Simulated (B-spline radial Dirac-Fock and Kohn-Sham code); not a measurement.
**Binding energies of Lr¹⁰⁺**

System: the Lr¹⁰⁺ ion, [Rn] 5f7; nuclear rms radius 5.9465 fm (A = 266).

Input file task.json (cfg lists n, l and occupation; rrms is the nuclear radius in fm):

```json
{"items": [{
  "Z": 103,
  "q": 10,
  "cfg": [[1, 0, 2], [2, 0, 2], [2, 1, 6], [3, 0, 2], [3, 1, 6], [3, 2, 10], [4, 0, 2], [4, 1, 6], [4, 2, 10], [4, 3, 14], [5, 0, 2], [5, 1, 6], [5, 2, 10], [5, 3, 7], [6, 0, 2], [6, 1, 6]],
  "A": 266,
  "rrms": 5.9465,
  "do": ["binding"]
}]}
```

Command: `python xray_run.py task.json out`

Method: Dirac-Fock ΔSCF + Breit + QED. Computed with an atomic code on a B-spline grid. Correlation energy is missing from these numbers. Energies are counted from the vacuum level.

All terms are in eV, carry their sign (relaxation lowers the binding energy) and add up to the binding energy; ⟨r⟩ is the mean radius of the orbital in the initial state.

```
subshell  −ε (Koopmans)  relaxation    Breit  self-energy  vacuum polarisation  binding energy  ⟨r⟩ (bohr)
       K       154373.5     -112.94  -718.88      -550.53               164.80        153155.9       0.011
      L1        30524.5      -65.59   -95.19       -97.95                28.96         30294.7       0.047
      L2        29545.0      -72.51  -158.10       -15.01                 5.21         29304.6       0.037
      L3        22709.8      -63.54   -75.66        -9.09                -0.80         22560.7       0.049
      M1         8212.5      -36.06   -19.82       -22.96                 6.91          8140.6       0.123
      M2         7761.1      -38.03   -33.14        -4.15                 1.38          7687.2       0.115
      M3         6126.8      -33.15   -14.84        -2.53                -0.26          6076.1       0.136
      M4         5434.0      -37.35   -13.95         1.31                -0.29          5383.7       0.117
      M5         5129.8      -35.85    -9.28         0.58                -0.27          5085.0       0.123
      N1         2414.4      -15.97    -4.89        -6.36                 1.93          2389.1       0.265
      N2         2201.9      -16.30    -8.30        -1.02                 0.37          2176.6       0.262
      N3         1747.0      -13.82    -3.15        -0.59                -0.09          1729.3       0.301
      N4         1414.8      -14.37    -2.58         0.42                -0.10          1398.2       0.294
      N5         1335.1      -13.69    -1.40         0.24                -0.09          1320.2       0.305
      N6          897.9      -15.05    -0.31         0.41                -0.08           882.9       0.286
      N7          875.7      -14.68     0.22         0.33                -0.07           861.5       0.292
      O1          725.8       -5.53    -1.22        -1.74                 0.53           717.9       0.536
      O2          633.4       -5.33    -2.04        -0.22                 0.09           625.9       0.550
      O3          511.2       -4.16    -0.64        -0.11                -0.04           506.3       0.625
      O4          372.0       -3.70    -0.41         0.14                -0.03           368.0       0.672
      O5          353.1       -3.41    -0.14         0.09                -0.03           349.6       0.696
    O6,7          194.6       -2.34     0.16         0.09                -0.02           192.5       0.837
      P1          244.7       -0.87    -0.30        -0.45                 0.14           243.2       1.081
      P2          208.6       -0.82    -0.48        -0.05                 0.02           207.3       1.143
      P3          178.4       -0.53    -0.14        -0.02                -0.01           177.7       1.296
```

For the deepest level, K (1s), the Breit terms make up -0.469 % of the binding energy, QED -0.252 % and orbital relaxation -0.074 %.

Going to the tabulated ground configuration of the next ion removes an electron from O6,7 (5f), computed at 192.5 eV. NIST lists 197 ± 2.4 eV as the ionisation energy of this species (theoretical), +4.48 eV from the computed value. Where a p, d or f shell is open in either ion the computed value averages over both j values and all terms, while the table refers to the lowest levels; that difference holds spin-orbit splitting (largest in heavy or highly charged ions), term energies where several electrons share open shells, and correlation, and it can reach 10 % or more.
